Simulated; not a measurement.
Neutral potassium, configuration [Ar] 4s1.

All-electron calculation, Dirac Kohn-Sham, exchange-only B88, spin-unpolarised, spherical densities, point nucleus. Program: a radial shooting solver on a logarithmic mesh with Libxc functionals.

Energy parts (eV):
| part | energy |
|---|---|
| total | -16368.299 |
| kinetic | 16499.428 |
| electron-nucleus | -39002.279 |
| Hartree | 7026.652 |
| exchange | -892.100 |

Orbitals (lengths in bohr, moments of r in powers of bohr; r(90%) holds 90 % of the orbital's charge):
1s1/2: occ. 2; eigenvalue (eV) -3522.562; <r^2> 0.008835; r(90%) 0.145
2s1/2: occ. 2; eigenvalue (eV) -352.2886; <r^2> 0.1783; r(90%) 0.605
2p1/2: occ. 2; eigenvalue (eV) -281.1196; <r^2> 0.1511; r(90%) 0.577
2p3/2: occ. 4; eigenvalue (eV) -278.2225; <r^2> 0.1531; r(90%) 0.581
3s1/2: occ. 2; eigenvalue (eV) -34.2950; <r^2> 1.870; r(90%) 1.92
3p1/2: occ. 2; eigenvalue (eV) -18.0088; <r^2> 2.455; r(90%) 2.25
3p3/2: occ. 4; eigenvalue (eV) -17.7412; <r^2> 2.487; r(90%) 2.26
4s1/2: occ. 1; eigenvalue (eV) -1.8783; <r^2> 31.33; r(90%) 7.97

The highest occupied level is 4s1/2 at -1.878 eV. Summed over all electrons, <r^2> = 51.22 bohr^2, which gives a Langevin (diamagnetic) susceptibility term of -40.6 x 10^-6 cm^3/mol.

Run time: the run behind this needed 0.07 s on one thread (processor not recorded).
